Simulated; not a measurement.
The table gives one normalised radial function P(r) = r R(r) of Db2+ in [Rn] 5f12.5 6d3 7s1 7p0.5 (r in bohr). All-electron calculation, scalar-relativistic Kohn-Sham, r2SCAN, spin-polarised, spherical densities, finite nucleus; open shells are filled with parallel spins first (spin-orbit coupling, left out, can overturn this in heavy ions); meta-GGA in the generalised Kohn-Sham scheme; Fermi nuclear charge, rms radius 5.96 fm (estimated from 0.836 A^(1/3) + 0.57 fm). Program: a radial shooting solver on a logarithmic mesh with Libxc functionals.

r,P
0.0007726,0.0379
0.001055,0.0446
0.001453,0.0517
0.002002,0.0585
0.002757,0.0636
0.003766,0.0652
0.005186,0.0607
0.007142,0.0469
0.009835,0.0207
0.01344,-0.0166
0.0185,-0.0602
0.02548,-0.0912
0.03509,-0.0821
0.04794,-0.0158
0.06602,0.0859
0.09092,0.1292
0.1252,0.0237
0.1711,-0.1466
0.2356,-0.1354
0.3244,0.1249
0.4467,0.2381
0.6103,-0.0610
0.8405,-0.3705
1.157,-0.1693
1.594,0.3715
2.178,0.6988
2.999,0.6260
4.13,0.3267
5.687,0.0942
7.77,0.0138
10.7,0.0007

Which n and l does it have? It may be an empty orbital.

Answer. n = 7, l = 0: the number of nodes gives n - l - 1 = 6, the rise at small r (about r^(l+1), flatter next to the nucleus through relativity) gives l, and the extent must fit the shell. The curve is that of 7s down; the table hardly tells the two spins apart. 7s down (empty): eigenvalue -19.250 eV, 6 radial nodes at r = 0.0118, 0.0505, 0.131, 0.283, 0.582, 1.29 bohr, <r> = 2.70 bohr, 90 % of the charge inside 3.88 bohr.

Run time: the run behind this took 0.36 s (wall time) on one thread (processor not recorded).
